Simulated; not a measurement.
Reactions of C₂H₇NOSn (`C[N](C)[Sn][OH]`).

Program: an electronic-structure code. Geometries: PBE0-D4/def2-TZVP. ΔE: electronic, gas phase. CCSD(T)/CBS adds triple-zeta CCSD(T) − MP2 to the extrapolated MP2 energy (def2 sets, frozen cores). This one scheme is used for every species, atoms too. Open shells (•) are unrestricted, without spin–orbit coupling. Spin–orbit coupling would lower the free atoms: a little for C, O; strongly for Sn. Elements past krypton have def2 core potentials. Bonds to Ge, Sn are less sure, by a few kJ/mol each and by 10 to 20 or more in all where they break to atoms, as the def2 sets lack core-valence functions. Scalar relativity is left out up to krypton. Each species was taken in one conformer, which may not be the lowest.

```
                                                                           reaction  CCSD(T)/CBS(def2) (eV)
                           `C[N](C)[Sn][OH]` + HCl → `[OH][Sn][Cl]` + dimethylamine                   -0.90
`C[N](C)[Sn][OH]` + `C[NH][Al]([OH])[F]` → `C[N](C)[Sn][F]` + `C[NH][Al]([OH])[OH]`                    0.03
                     `C[N](C)[Sn][OH]` + dimethylamine → `C[N](C)[Sn][N](C)C` + H₂O                    0.34
                                    `C[N](C)[Sn][OH]` → 2 C• + 7 H• + N• + O• + Sn•                   45.19
                                   `C[N](C)[Sn][OH]` + H–F → `C[N](C)[Sn][F]` + H₂O                       ?
                `C[N](C)[Sn][OH]` + `[NH2][GeH]` → `[NH2][Sn][OH]` + `C[N](C)[GeH]`                   -0.09
                                              `C[N](C)[Sn][OH]` → `CO[C](=N)[SnH3]`                    2.60
                  `C[N](C)[Sn][OH]` + silanol → `[OH][Sn][O][SiH3]` + dimethylamine                       ?
                         `C[N](C)[Sn][OH]` + CH₃OH → `C[O][Sn][OH]` + dimethylamine                   -0.27
                           `C[N](C)[Sn][OH]` + H₂O → `[OH][Sn][OH]` + dimethylamine                       ?
```

Task: Fill in the missing values. (An estimate is asked.)

Result: Computed: `C[N](C)[Sn][OH]` + H–F → `C[N](C)[Sn][F]` + H₂O: -0.53 eV; `C[N](C)[Sn][OH]` + silanol → `[OH][Sn][O][SiH3]` + dimethylamine: -0.53 eV; `C[N](C)[Sn][OH]` + H₂O → `[OH][Sn][OH]` + dimethylamine: -0.27 eV.

Largest T1 diagnostic: 0.018, for `[OH][Sn][OH]`.

Wall-clock times of runs on species here (2 to 19 atoms): PBE0-D4/def2-TZVP relaxation (19 runs), 0.65 s to 3.1 min each on 2 to 4 threads, plus one NVIDIA H100 GPU for one of the runs; PBE0-D4/def2-TZVP vibrational analysis (15 runs), 0.8 s to 4.2 min each on 2 to 4 threads. They ran on various AMD EPYC, Arm Neoverse and Intel Xeon processors (where recorded). Some hosts and some GPUs were shared, so the times are rough. The program was a development build.
